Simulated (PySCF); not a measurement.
CH5BrGe, SMILES [Br][GeH2][CH3]. Heavy atoms are numbered as in [GeH2:1]([CH3:2])[Br:3]. Hydrogens are named by the atom that carries them.

Geometry: PBE0-D3(BJ)/def2-SVP.

Computed with PySCF with PBE/def2-TZVPD.

ESP charges are fitted to the potential on shells at 1.4 to 2.0 van der Waals radii. Atomic charges (e), one atom of each kind:

```tsv
atom	IAO	ESP fit	meta-Löwdin
Ge1 (GeH2)	0.60	0.30	0.51
C2 (CH3)	___	-0.53	-0.55
Br3	___	-0.20	-0.28
H on Ge1	___	-0.03	-0.05
H on C2	0.17	0.16	0.14
```

**Question.** What belongs in the gaps? (The exact figures need the calculation; the answer reports its results.)

**Answer.** 
- C2 (CH3), IAO: -0.68
- Br3, IAO: -0.27
- H on Ge1, IAO: -0.07
